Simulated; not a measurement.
Reactions of `[NH2][GeH]([NH2])[NH2]`.

Calculated with an electronic-structure code (gas phase, PBE0-D4/def2-TZVP geometries, no zero-point term in ΔE). CCSD(T)/CBS adds triple-zeta CCSD(T) − MP2 to the extrapolated MP2 energy (def2 sets, frozen cores). This one scheme is used for every species, atoms too. Functionals use def2-TZVPP. Open shells (•) are unrestricted, without spin–orbit coupling. Spin–orbit coupling would lower the free atoms: clearly for Ge. Bonds to Ge are less sure, by a few kJ/mol each and by 10 to 20 or more in all where they break to atoms, as the def2 sets lack core-valence functions. Scalar relativity is left out up to krypton. Each species was taken in one conformer, which may not be the lowest.

| reaction | CCSD(T)/CBS(def2) (eV) |
| --- | --- |
| `[NH2][GeH]([NH2])[NH2]` + H₂ → `[NH2][GeH2][NH2]` + NH₃ | ? |
| `[NH2][GeH]([NH2])[NH2]` + CH₄ → `[CH3][GeH]([NH2])[NH2]` + NH₃ | 0.32 |
| `[NH2][GeH]([NH2])[NH2]` → `[NH2][GeH]` + `NN` | 3.07 |
| `[NH2][GeH]([NH2])[NH2]` → `[NH2][Ge][NH2]` + NH₃ | 0.53 |
| `[NH2][GeH]([NH2])[NH2]` → Ge• + 7 H• + 3 N• | 37.23 |

**Question.** Fill in the missing values. (Best estimate.)

**Answer.** The program gave: `[NH2][GeH]([NH2])[NH2]` + H₂ → `[NH2][GeH2][NH2]` + NH₃: +0.02 eV.

Largest T1 diagnostic: 0.015, for `[NH2][GeH]`.

Wall times of runs on species here (2 to 12 atoms): PBE0-D4/def2-TZVPP single point (9 runs), 0.05 to 3 s each; PBE0-D4/def2-TZVP vibrational analysis (8 runs), 0.15 s to 2.4 min each. They ran on 2 to 4 threads of AMD EPYC 7R13 or Intel Xeon Platinum 8259CL (where recorded). Some hosts were shared with other jobs. The program was a development build.
